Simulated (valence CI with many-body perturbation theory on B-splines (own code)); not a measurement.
**E1 transitions of Hs¹⁰¹⁺**

Method: relativistic CI+MBPT: five valence electrons over a frozen Dirac-Fock core [He], a basis of 11 s, 11 p, 10 d, 8 f, 5 g, 2 h functions for each j, with the one-electron correlation potential Σ1, the two-electron term Σ2, the three-electron term Σ3, Breit, model QED; selected CI, second order for the rest, scaled by the run's own slope (own B-spline code, finite nucleus).

The last digits are not significant, and no measured levels were compared; by estimate large intervals hold to a few tenths of a per cent, small ones and those within an open d or f shell to about a per cent. Among the levels kept, up to 5000 cm⁻¹ of a level comes from second order outside the variational space, and about a tenth of that is noise between levels of different J, which matters for small intervals.

Lines 51 to 100 of 600 in falling wavelength, among levels below 276900 × 10³ cm⁻¹, chosen from the strongest by gf and those to the six lowest levels. Wavelengths and rates use the calculated energies. Electric multipoles are in the length gauge with retardation, E1 and E2 with the static RPA response of the core. Weak lines are less certain than strong ones. Lines between different terms over intervals too small for the method are left out, as are lines whose strength nearly cancels.

Levels are named by their leading jj configuration (3d3/2^4 stands for four electrons in 3d with j = 3/2), which in mixed levels can hold well under half, so a name can repeat and another be missing. Letters in brackets count levels of one name in rising energy.

```
λ vac (nm)                               Upper                               Lower   A (s⁻¹)  S (a.u.) with core polarisation  S without
     2.276  (2s 2p1/2^2 2p3/2 3d5/2) J=7/2 [a]  (2s^2 2p1/2 2p3/2 3d5/2) J=5/2 [b]  4.78e+10                         2.22e-03   2.23e-03
     2.259         (2s 2p1/2^2 2p3/2 3s) J=5/2         (2s^2 2p1/2 2p3/2 3s) J=5/2  2.97e+10                         1.01e-03   1.01e-03
     2.255      (2s 2p1/2^2 2p3/2 3d5/2) J=9/2  (2s^2 2p1/2 2p3/2 3d5/2) J=7/2 [a]  7.90e+10                         4.47e-03   4.48e-03
     2.246      (2s 2p1/2^2 2p3/2 3p3/2) J=7/2      (2s^2 2p1/2 2p3/2 3p3/2) J=7/2  2.25e+10                         1.01e-03   1.01e-03
     2.245  (2s 2p1/2^2 2p3/2 3p3/2) J=5/2 [a]  (2s^2 2p1/2 2p3/2 3p3/2) J=5/2 [b]  1.75e+10                         5.87e-04   5.88e-04
     2.240  (2s 2p1/2^2 2p3/2 3d5/2) J=3/2 [a]  (2s 2p1/2^2 2p3/2 3p3/2) J=3/2 [b]  3.76e+10                         8.34e-04   8.34e-04
     2.227  (2s 2p1/2^2 2p3/2 3p3/2) J=5/2 [a]  (2s^2 2p1/2 2p3/2 3p3/2) J=3/2 [b]  1.72e+10                         5.62e-04   5.63e-04
     2.223      (2s 2p1/2^2 2p3/2 3d3/2) J=7/2      (2s^2 2p1/2 2p3/2 3d3/2) J=7/2  2.91e+10                         1.26e-03   1.27e-03
     2.223  (2s 2p1/2^2 2p3/2 3d3/2) J=5/2 [a]  (2s^2 2p1/2 2p3/2 3d3/2) J=3/2 [a]  2.22e+10                         7.24e-04   7.25e-04
     2.221            (2s 2p1/2 2p3/2^3) J=5/2                (2s^2 2p3/2^3) J=3/2  4.16e+10                         1.35e-03   1.35e-03
     2.217      (2s 2p1/2^2 2p3/2 3p3/2) J=7/2  (2s^2 2p1/2 2p3/2 3p3/2) J=5/2 [a]  1.80e+10                         7.73e-04   7.75e-04
     2.213         (2s 2p1/2^2 2p3/2 3s) J=5/2     (2s^2 2p1/2 2p3/2 3s) J=3/2 [a]  2.67e+10                         8.57e-04   8.59e-04
     2.206  (2s 2p1/2^2 2p3/2 3d3/2) J=5/2 [a]  (2s^2 2p1/2 2p3/2 3d3/2) J=5/2 [a]  3.13e+10                         9.96e-04   9.97e-04
     2.196  (2s 2p1/2^2 2p3/2 3d5/2) J=5/2 [a]  (2s^2 2p1/2 2p3/2 3d5/2) J=5/2 [a]  3.61e+10                         1.13e-03   1.13e-03
     2.185      (2s 2p1/2^2 2p3/2 3d5/2) J=1/2  (2s^2 2p1/2 2p3/2 3d5/2) J=3/2 [b]  6.83e+10                         7.03e-04   7.04e-04
     2.178  (2s 2p1/2^2 2p3/2 3d5/2) J=5/2 [a]  (2s^2 2p1/2 2p3/2 3d5/2) J=3/2 [a]  4.19e+10                         1.28e-03   1.28e-03
     2.175  (2s 2p1/2^2 2p3/2 3d3/2) J=3/2 [a]  (2s^2 2p1/2 2p3/2 3d3/2) J=3/2 [a]  2.45e+10                         4.97e-04   4.98e-04
     2.171      (2s 2p1/2^2 2p3/2 3p1/2) J=5/2      (2s^2 2p1/2 2p3/2 3p1/2) J=5/2  3.25e+10                         9.84e-04   9.85e-04
     2.157  (2s 2p1/2^2 2p3/2 3p3/2) J=3/2 [a]  (2s^2 2p1/2 2p3/2 3p3/2) J=3/2 [a]  3.27e+10                         6.48e-04   6.49e-04
     2.150      (2s 2p1/2^2 2p3/2 3p1/2) J=5/2  (2s^2 2p1/2 2p3/2 3p1/2) J=3/2 [a]  1.77e+10                         5.21e-04   5.22e-04
     2.142          (2s^2 2p1/2^2 5d3/2) J=3/2          (2s^2 2p1/2^2 5p1/2) J=1/2  6.65e+12                         1.29e-01   1.29e-01
     2.126  (2s 2p1/2^2 2p3/2 3p1/2) J=3/2 [a]  (2s^2 2p1/2 2p3/2 3p1/2) J=3/2 [a]  3.95e+10                         7.49e-04   7.50e-04
     2.118  (2s 2p1/2^2 2p3/2 3d5/2) J=3/2 [a]  (2s^2 2p1/2 2p3/2 3d5/2) J=5/2 [a]  4.34e+10                         8.13e-04   8.14e-04
     2.116  (2s 2p1/2^2 2p3/2 3p1/2) J=3/2 [a]      (2s^2 2p1/2 2p3/2 3p1/2) J=1/2  4.12e+10                         7.70e-04   7.71e-04
     2.106      (2s 2p1/2^2 2p3/2 3d5/2) J=1/2  (2s 2p1/2^2 2p3/2 3p3/2) J=1/2 [b]  6.79e+10                         6.26e-04   6.26e-04
     2.103     (2s 2p1/2^2 2p3/2 3s) J=3/2 [a]     (2s^2 2p1/2 2p3/2 3s) J=3/2 [b]  2.70e+10                         4.96e-04   4.97e-04
     2.099          (2s^2 2p1/2^2 5p3/2) J=3/2             (2s^2 2p1/2^2 5s) J=1/2  7.39e+12                         1.35e-01   1.35e-01
     2.072     (2s 2p1/2^2 2p3/2 3s) J=3/2 [a]         (2s^2 2p1/2 2p3/2 3s) J=1/2  3.19e+10                         5.60e-04   5.61e-04
     2.032          (2s 2p1/2^2 2p3/2^2) J=5/2          (2s^2 2p1/2 2p3/2^2) J=5/2  4.42e+10                         1.10e-03   1.10e-03
     2.009  (2s 2p1/2^2 2p3/2 3p3/2) J=1/2 [a]  (2s^2 2p1/2 2p3/2 3p3/2) J=3/2 [a]  5.88e+10                         4.71e-04   4.72e-04
     1.987          (2s 2p1/2^2 2p3/2^2) J=5/2          (2s^2 2p1/2 2p3/2^2) J=3/2  5.57e+10                         1.29e-03   1.30e-03
     1.878  (2s 2p1/2^2 2p3/2 3p3/2) J=3/2 [b]  (2s^2 2p1/2 2p3/2 3p3/2) J=1/2 [b]  5.57e+10                         7.28e-04   7.28e-04
     1.848  (2s 2p1/2^2 2p3/2 3d5/2) J=3/2 [b]      (2s^2 2p1/2 2p3/2 3d5/2) J=1/2  4.35e+11                         5.42e-03   5.42e-03
     1.844  (2s 2p1/2^2 2p3/2 3p3/2) J=5/2 [b]  (2s^2 2p1/2 2p3/2 3p3/2) J=3/2 [b]  3.58e+10                         6.64e-04   6.64e-04
     1.838  (2s^2 2p1/2 2p3/2 3d5/2) J=3/2 [a]  (2s^2 2p1/2 2p3/2 3p3/2) J=3/2 [b]  3.18e+11                         3.90e-03   3.90e-03
     1.837  (2s^2 2p1/2 2p3/2 3d5/2) J=5/2 [a]  (2s^2 2p1/2 2p3/2 3p3/2) J=5/2 [b]  2.48e+11                         4.55e-03   4.55e-03
     1.833  (2s^2 2p1/2 2p3/2 3d5/2) J=3/2 [b]  (2s^2 2p1/2 2p3/2 3p3/2) J=1/2 [b]  5.08e+11                         6.17e-03   6.17e-03
     1.832  (2s 2p1/2^2 2p3/2 3d5/2) J=5/2 [b]  (2s^2 2p1/2 2p3/2 3d5/2) J=3/2 [b]  1.21e+11                         2.20e-03   2.20e-03
     1.831  (2s 2p1/2^2 2p3/2 3d5/2) J=7/2 [b]  (2s^2 2p1/2 2p3/2 3d5/2) J=5/2 [b]  2.69e+11                         6.53e-03   6.53e-03
     1.825  (2s^2 2p1/2 2p3/2 3d5/2) J=5/2 [a]  (2s^2 2p1/2 2p3/2 3p3/2) J=3/2 [b]  1.21e+11                         2.18e-03   2.18e-03
     1.824               (2p1/2 2p3/2^4) J=1/2                  (2s 2p3/2^4) J=1/2  1.38e+11                         8.26e-04   8.27e-04
     1.816  (2s 2p1/2^2 2p3/2 3d3/2) J=3/2 [b]  (2s^2 2p1/2 2p3/2 3d3/2) J=3/2 [b]  4.04e+10                         4.78e-04   4.79e-04
     1.813  (2s 2p1/2^2 2p3/2 3d5/2) J=3/2 [b]  (2s^2 2p1/2 2p3/2 3d5/2) J=3/2 [b]  1.54e+11                         1.81e-03   1.81e-03
     1.804  (2s 2p1/2^2 2p3/2 3d5/2) J=5/2 [a]  (2s 2p1/2^2 2p3/2 3p3/2) J=5/2 [a]  4.93e+11                         8.58e-03   8.58e-03
     1.799      (2s^2 2p1/2 2p3/2 3d5/2) J=1/2  (2s^2 2p1/2 2p3/2 3p3/2) J=1/2 [b]  7.64e+11                         4.39e-03   4.39e-03
     1.797             (2p1/2^2 2p3/2^3) J=3/2            (2s 2p1/2 2p3/2^3) J=1/2  5.53e+10                         6.33e-04   6.34e-04
     1.793  (2s 2p1/2^2 2p3/2 3d5/2) J=7/2 [a]  (2s 2p1/2^2 2p3/2 3p3/2) J=5/2 [a]  9.59e+11                         2.18e-02   2.18e-02
     1.793  (2s 2p1/2^2 2p3/2 3d3/2) J=5/2 [b]  (2s^2 2p1/2 2p3/2 3d3/2) J=5/2 [b]  3.12e+10                         5.33e-04   5.34e-04
     1.791             (2p1/2^2 2p3/2^3) J=3/2        (2s 2p1/2 2p3/2^3) J=3/2 [b]  8.10e+10                         9.19e-04   9.20e-04
     1.788  (2s 2p1/2^2 2p3/2 3d5/2) J=5/2 [b]  (2s 2p1/2^2 2p3/2 3p3/2) J=3/2 [b]  9.30e+11                         1.58e-02   1.58e-02
```

Run time: the calculation behind this took 81 s (wall time) on one thread of Arm Neoverse V1. The host was shared with other jobs, which can slow a run.
